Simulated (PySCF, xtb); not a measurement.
C5H11N2, SMILES CC(=[N])NC(C)C (connectivity only; charge and spin as stated), charge -1, multiplicity 1.

GFN2-xTB (xtb 6.7.1) at its own geometry gives an orbital gap of 3.50 eV.

The structure is a stationary point at B3LYP-D3(BJ)/def2-SVPD. The multiplicity is an assumed one; other spin states were not compared. The isomer is the one that the SMILES or the coordinates give; other isomers of the formula were not compared. The values are those of a single conformer.

What does B3LYP/def2-SVPD in PySCF give? (The exact figures need the calculation; the answer reports its results.)

gap 2.68 eV (levels 1.12 and 3.79 eV).
